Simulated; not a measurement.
Values are calculated unless marked as measured or tabulated.
The tungsten ion W2+, configuration [Xe] 4f14 5d4. Level of theory: Dirac Kohn-Sham, exchange-only LDA, spin-unpolarised, spherical densities, finite nucleus; open shells fill j = l - 1/2 first; Fermi nuclear charge, rms radius 5.3658 fm (a radial shooting solver on a logarithmic mesh with Libxc functionals).

X-ray form factor f0, the Fourier transform of the density (f0(0) = 72):

| sin(theta)/lambda (1/angstrom) | f0 (electrons) |
|---|---|
| 0.05 | 71.240 |
| 0.1 | 69.139 |
| 0.15 | 66.126 |
| 0.2 | 62.653 |
| 0.25 | 59.057 |
| 0.3 | 55.539 |
| 0.4 | 49.094 |
| 0.5 | 43.572 |
| 0.6 | 38.872 |
| 0.8 | 31.308 |
| 1 | 25.602 |
| 1.25 | 20.637 |
| 1.5 | 17.506 |
| 2 | 13.862 |

Run time: the run behind this took 0.15 s of wall time on one thread (processor not recorded).
